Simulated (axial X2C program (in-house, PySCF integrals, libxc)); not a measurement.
Spin–orbit effects down a group: molecules with Na (ions), MP2

Calculated with an in-house relativistic program for diatomic molecules, spin-free (one-electron X2C) or two-component (2c: spin–orbit coupling with atomic mean-field Coulomb and Gaunt terms, which also bring small scalar terms), in Dyall basis sets with cores contracted in-house; open shells are unrestricted.

Basis sets: At dyall-acv3z, Br dyall-acv3z, Cl dyall-av3z, F dyall-av3z, I dyall-acv3z, Na dyall-av3z. Frozen shells (counts by l): NaF⁻ Na 2s1p, F 1s, 9 electrons correlated; NaCl⁻ Cl 2s1p, Na 2s1p, 9 electrons correlated; NaBr⁻ Br 3s2p1d, Na 2s1p, 9 electrons correlated; NaI⁻ I 4s3p2d, Na 2s1p, 9 electrons correlated; NaAt⁻ At 5s4p3d1f, Na 2s1p, 9 electrons correlated. Where the outer core of a metal is frozen, bonds come out longer and ionisation energies lower.

```json
{"molecule": "NaF⁻", "spin-free state": "M_S = 1/2, Λ = 0", "Re (Å)": "2.029", "ωe (cm⁻¹)": "424.8", "De (eV)": "2.04", "2c state": "Ω = 1/2", "Re 2c (Å)": "2.029", "ωe 2c (cm⁻¹)": "424.7", "De 2c (eV)": "2.04"}
{"molecule": "NaCl⁻", "spin-free state": "M_S = 1/2, Λ = 0", "Re (Å)": "2.525", "ωe (cm⁻¹)": "264.8", "De (eV)": "1.33", "2c state": "Ω = 1/2", "Re 2c (Å)": "2.525", "ωe 2c (cm⁻¹)": "264.7", "De 2c (eV)": "1.33"}
{"molecule": "NaBr⁻", "spin-free state": "M_S = 1/2, Λ = 0", "Re (Å)": "2.697", "ωe (cm⁻¹)": "209.1", "De (eV)": "1.15", "2c state": "Ω = 1/2", "Re 2c (Å)": "2.698", "ωe 2c (cm⁻¹)": "208.8", "De 2c (eV)": "1.15"}
{"molecule": "NaI⁻", "spin-free state": "?", "Re (Å)": "?", "ωe (cm⁻¹)": "?", "De (eV)": "?", "2c state": "?", "Re 2c (Å)": "?", "ωe 2c (cm⁻¹)": "?", "De 2c (eV)": "?"}
{"molecule": "NaAt⁻", "spin-free state": "M_S = 1/2, Λ = 0", "Re (Å)": "3.050", "ωe (cm⁻¹)": "156.8", "De (eV)": "0.87", "2c state": "Ω = 1/2", "Re 2c (Å)": "3.070", "ωe 2c (cm⁻¹)": "151.7", "De 2c (eV)": "0.85"}
```

Problem. Estimate the 2c Re and ωe of NaI⁻ as the mean of its neighbours in the table.

Solution. Re ≈ 2.884 Å, ωe ≈ 180.2 cm⁻¹. The MP2 runs give the row below, so the estimate misses by -0.073 Å and 8.9 cm⁻¹.

| molecule | spin-free state | Re (Å) | ωe (cm⁻¹) | De (eV) | 2c state | Re 2c (Å) | ωe 2c (cm⁻¹) | De 2c (eV) |
| --- | --- | --- | --- | --- | --- | --- | --- | --- |
| NaI⁻ | M_S = 1/2, Λ = 0 | 2.954 | 172.0 | 0.94 | Ω = 1/2 | 2.957 | 171.3 | 0.93 |

Fragments in 2c: Na + F-, Cl- + Na, Br- + Na, I- + Na, At- + Na. Each entry is the lowest single determinant of a limited PBE0 search at one distance. De goes to single-determinant-based atoms at the same level (for ions the charge split of lowest energy) and is withheld (n/a) where an atom does not fit its ground term or J level. Main or longest-lived isotopes.

Time and hardware: 10 timed runs behind this (inputs of 2 atoms) took 2.3 to 21 s of wall time each (median 5.4 s), on one thread of Arm Neoverse V1 or Arm Neoverse V2 (where recorded). Some hosts were shared, so the times are rough.
